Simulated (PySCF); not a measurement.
## An excited-state table with gaps

Compound: C₆H₆F₃P.
SMILES: `FC(F)(F)C1C=CPC=C1`

Level of theory: TDDFT CAM-B3LYP/def2-SVPD, vertical, gas phase, core orbitals frozen in the response in PySCF. Isolated species at its PBE0-D3(BJ)/def2-SVP geometry (one conformer only). Torsions of this conformer, `[F:1][C:2]([F:3])([F:4])[CH:5]1[CH:6]=[CH:7][PH:8][CH:9]=[CH:10]1`: F1–C2–C5–C6 64°.

Orbital energies (eV): HOMO-3 -10.70, HOMO-2 -10.46, HOMO-1 -9.59, HOMO -7.97, LUMO 0.42, LUMO+1 0.70, LUMO+2 1.32.

Lowest singlets, with some entries withheld (?).

| state | E (eV) | f | main configurations (H = HOMO, L = LUMO) |
| --- | --- | --- | --- |
| S1 | 5.15 | 0.026 | H→L (99%) |
| S2 | 5.82 | 0.146 | H→L+1 (87%) |
| S3 | 6.33 | 0.073 | H→L+2 (80%) |
| S4 | 6.35 | 0.016 | H→L+3 (82%), H→L+5 (11%) |
| S5 | 7.13 | 0.0012 | H-1→L+1 (74%), H→L+5 (18%) |
| S6 | ? | 0.078 | H→L+7 (38%), H-3→L (25%), H→L+4 (14%) |
| S7 | ? | 0.236 | H-3→L (44%), H-1→L (42%) |
| S8 | ? | 0.0014 | H→L+5 (31%), H-1→L+2 (16%), H-1→L+1 (14%) |
| S9 | ? | 0.053 | H→L+7 (41%), H-1→L (26%), H-3→L (18%) |
| S10 | ? | 0.011 | H-2→L (46%), H-3→L+1 (20%), H→L+5 (12%) |

(1) What stands in place of each question mark?

(2) How far apart are S1 and S6, in eV and cm⁻¹?

(3) Where do the lowest triplets lie (Tamm–Dancoff)?

(4) What is the vertical ionisation energy by ΔSCF at this level?

Answers

(1) 
- S6: E = 7.13 eV
- S7: E = 7.27 eV
- S8: E = 7.29 eV
- S9: E = 7.37 eV
- S10: E = 7.40 eV

(2) 7.130 − 5.145 = 1.985 eV, or about 16010 cm⁻¹.

(3) T1 3.90 eV, H→L (71%), H-1→L+1 (14%); T2 4.02 eV, H→L+1 (46%), H-1→L (35%), H→L+2 (9%); T3 5.23 eV, H→L+1 (35%), H-1→L (17%), H→L+2 (15%); T4 5.38 eV, H→L+3 (40%), H-2→L (13%), H-1→L+1 (10%). E(S1) − E(T1) = +1.25 eV.

(4) 8.72 eV; −ε(HOMO) is 7.97 eV.

The TDDFT CAM-B3LYP/def2-SVPD run behind this (16 atoms in its input) took 3.2 min (wall time) on one thread of Arm Neoverse V2, with a peak memory of 1.4 GiB. The host was shared, so the time is rough.
